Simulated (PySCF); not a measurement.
C3H5N3, SMILES N#C/N=C\CN.

Geometry: B3LYP-D3(BJ)/def2-SVP. The structure was generated by enumeration; whether it is a known compound was not checked. The values are those of a single conformer.

Two levels are set side by side: TDA-PBE/def2-SVPD (PySCF) and TDA-M06-2X/def2-SVPD (PySCF). Vertical, same geometry. The lowest singlet is HOMO→LUMO 96 % with PBE and HOMO→LUMO 76 %, HOMO−1→LUMO 16 % with the other functional; states are paired by order. Differences are taken from unrounded values.

```tsv
quantity	TDA-M06-2X	TDA-PBE	TDA-PBE minus TDA-M06-2X
lowest singlet excitation (eV)	4.00	3.40	-0.61
lowest triplet excitation (TDA) (eV)	3.58	2.84	-0.74
first bright state (f over 0.05) (eV)	5.67	4.31	-1.36
its oscillator strength	0.08	0.06	-0.02
```

Functionals without exact exchange tend to place singlet excitations lower, as here. Differences between two approximate levels are no errors against the true value.

Rough cost on one machine, each run with all the roots and properties that it gave: TDA-M06-2X against TDA-PBE about 8 times.
